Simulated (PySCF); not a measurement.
The aim was a calculation of CH₄Al, doublet, geometry from GFN2-xTB (such geometries of metal compounds can be far from the true shape) (the spin is typed, not shown lowest) with DF-MP2/def2-SVP in PySCF.

The PySCF input:
```python
from pyscf import gto, scf, mp

mol = gto.M(
    atom='''
Al   -0.276515   -0.749194   -0.098029
C     0.500588    1.070325    0.248361
H     0.343292    1.389383    1.286398
H     0.068800    1.851152   -0.388303
H     1.584265    1.089594    0.077094
H    -1.405190   -1.012566   -1.190972
''',
    basis='def2-svp',
    charge=0,
    spin=1,
    verbose=4,
)

mf = scf.UHF(mol)
mf = mf.density_fit(auxbasis='def2-universal-jkfit')
mf.kernel()

pt = mp.MP2(mf, frozen=[1, 2, 3, 4, 5, 6])
pt.kernel()
print('E(MP2) = %.10f' % pt.e_tot)
```

The log (banner, timings and long lists left out):

```
PySCF version 2.14.0

[INPUT] verbose = 4
[INPUT] num. atoms = 6
[INPUT] num. electrons = 23
[INPUT] charge = 0
[INPUT] spin (= nelec alpha-beta = 2S) = 1
[INPUT] symmetry False subgroup None
[INPUT] Mole.unit = angstrom
[INPUT] Symbol           X                Y                Z      unit          X                Y                Z       unit  Magmom
[INPUT]  1 Al    -0.276515000000  -0.749194000000  -0.098029000000 AA   -0.522537619334  -1.415771474167  -0.185247962265 Bohr   0.0
[INPUT]  2 C      0.500588000000   1.070325000000   0.248361000000 AA    0.945974221244   2.022621114275   0.469334270023 Bohr   0.0
[INPUT]  3 H      0.343292000000   1.389383000000   1.286398000000 AA    0.648727860754   2.625553352127   2.430939907188 Bohr   0.0
[INPUT]  4 H      0.068800000000   1.851152000000  -0.388303000000 AA    0.130013157370   3.498170294941  -0.733786323347 Bohr   0.0
[INPUT]  5 H      1.584265000000   1.089594000000   0.077094000000 AA    2.993826958734   2.059034246969   0.145686545847 Bohr   0.0
[INPUT]  6 H     -1.405190000000  -1.012566000000  -1.190972000000 AA   -2.655424252978  -1.913472423046  -2.250610902026 Bohr   0.0

nuclear repulsion = 43.7432998510268
number of shells = 26
number of NR pGTOs = 88
number of NR cGTOs = 52
basis = def2-svp
ecp = {}

******** <class 'pyscf.df.df_jk.DFUHF'> ********
method = DFUHF
initial guess = minao
damping factor = 0
level_shift factor = 0
DIIS = <class 'pyscf.scf.diis.CDIIS'>
diis_start_cycle = 1
diis_space = 8
diis_damp = 0
SCF conv_tol = 1e-09
SCF conv_tol_grad = None
SCF max_cycles = 50
direct_scf = False
number electrons alpha = 12  beta = 11
Set gradient conv threshold to 3.16228e-05
******** <class 'pyscf.df.df.DF'> ********
auxbasis = def2-universal-jkfit
init E= -281.763988675205

cycle= 1 E= -281.932225453894  delta_E= -0.168  |g|= 0.156  |ddm|=  1.6
cycle= 2 E= -281.959941334604  delta_E= -0.0277  |g|= 0.0496  |ddm|= 0.333
cycle= 3 E= -281.964506340273  delta_E= -0.00457  |g|= 0.0179  |ddm|= 0.177
cycle= 4 E= -281.965024882438  delta_E= -0.000519  |g|= 0.00741  |ddm|= 0.0529
cycle= 5 E= -281.965171809733  delta_E= -0.000147  |g|= 0.00336  |ddm|= 0.0337
cycle= 6 E= -281.965207706285  delta_E= -3.59e-05  |g|= 0.00138  |ddm|= 0.0172
cycle= 7 E= -281.96521347034  delta_E= -5.76e-06  |g|= 0.000396  |ddm|= 0.00684
cycle= 8 E= -281.965213858435  delta_E= -3.88e-07  |g|= 0.000132  |ddm|= 0.0015
cycle= 9 E= -281.965213900303  delta_E= -4.19e-08  |g|= 5.27e-05  |ddm|= 0.000558
cycle= 10 E= -281.965213907268  delta_E= -6.96e-09  |g|= 1.94e-05  |ddm|= 0.000224
cycle= 11 E= -281.965213908223  delta_E= -9.55e-10  |g|= 6.38e-06  |ddm|= 7.83e-05
Extra cycle  E= -281.965213908289  delta_E= -6.58e-11  |g|= 4.13e-06  |ddm|= 1.35e-05
converged SCF energy = -281.965213908289  <S^2> = 0.75283778  2S+1 = 2.0028358

******** <class 'pyscf.mp.dfump2.DFUMP2'> ********
nocc = (np.int64(6), np.int64(5)), nmo = (46, 46)
frozen orbitals [1, 2, 3, 4, 5, 6]
E(DFUMP2) = -282.110289205266  E_corr = -0.145075296976494
E(SCS-DFUMP2) = -282.113839592285  E_corr = -0.148625683996255
E_corr(same-spin) = -0.0293823142794673
E_corr(oppo-spin) = -0.115692982697027
E(MP2) = -282.1102892053
```

Task: What went wrong, and how is it mended?

Result: The frozen orbitals were listed from 1, but PySCF counts from 0. The run ends without an error, but with the wrong result: -282.11029 Eh against -282.16316 Eh for the correct input (33.18 kcal/mol). Signs: MP2 correlation energy -0.1451 Eh in place of -0.1979 Eh. Mend: frozen=6.
```diff
-pt = mp.MP2(mf, frozen=[1, 2, 3, 4, 5, 6])
+pt = mp.MP2(mf, frozen=6)
 pt.kernel()
```
